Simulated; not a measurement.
Exchange energies: the exact (Fock) value of the Kohn-Sham orbitals and density-functional approximations, in hartree. Species: S4+ [Ne] 3s2; K18+ 1s1. All-electron calculation, non-relativistic Kohn-Sham, exchange-only PBE, spin-polarised, spherical densities, point nucleus. Program: a radial shooting solver on a logarithmic mesh with Libxc functionals. Every spin shell is full or empty, so the densities are truly spherical. Functionals are evaluated on that one density, not self-consistently.

functional       S4+      K18+
exact       -23.4903  -5.93112
LDA          -21.568   -5.0879
B88          -23.501   -5.8803
PBE          -23.374   -5.8081
PBEsol       -22.658   -5.5563
revPBE       -23.479   -5.8949
RPBE         -23.516   -5.9078
PW91         -23.470   -5.8258
WC           -23.112   -5.6924
AM05         -21.820   -5.2782
B86b         -23.525   -5.8643
G96          -23.518   -5.9077
APBE         -23.649   -5.8991
revTPSS      -23.394   -5.9316
TASK         -22.763   -5.9318

Run times: of two timed runs behind this, the shorter took 0.07 s of wall time and the longer 0.16 s, on one thread (processor not recorded).
